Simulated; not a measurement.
Spin states of CsF, started from a rough parent molecule geometry. Each multiplicity (1, 3) was relaxed separately, from its own r2SCANh/def2-TZVP with def2 ECPs geometry; that of the singlet:

```xyz
2

Cs    -0.6272    -0.5367    -0.8620
F      0.6272     0.5367     0.8620
```

Charge 0. Energies are electronic, without zero-point terms. Runs at multiplicity 5 are not shown (unconverged, doubtful or too high), so this orders the listed states alone. The multiplicity alone is fixed; the spatial state is the one that the search reached.

Results with frozen-core CCSD(T)/def2-TZVP with def2 ECPs (restricted for the singlet, unrestricted otherwise):

```csv
state,ΔE (kcal/mol),<S²> of the reference,point group,bonding,Hessian
singlet,0.0,0.00,C∞v,same bonds,minimum
triplet,108.8,2.00,C∞v,separated Cs + F (closest contact Cs···F 5.2 Å),shallow minimum of a very loose contact (lowest mode 11 cm⁻¹)
```

- singlet: Bonds (Å): Cs1–F2 2.422.
- triplet: Shortest distance (Å): Cs1···F2 5.17.

Frozen orbitals beyond the core potentials: 1. Spin–orbit coupling is left out, which matters for heavy atoms.
triplet: Which piece holds the spin is not read from the run.
triplet: Distances between the pieces and their soft modes are only loosely converged.
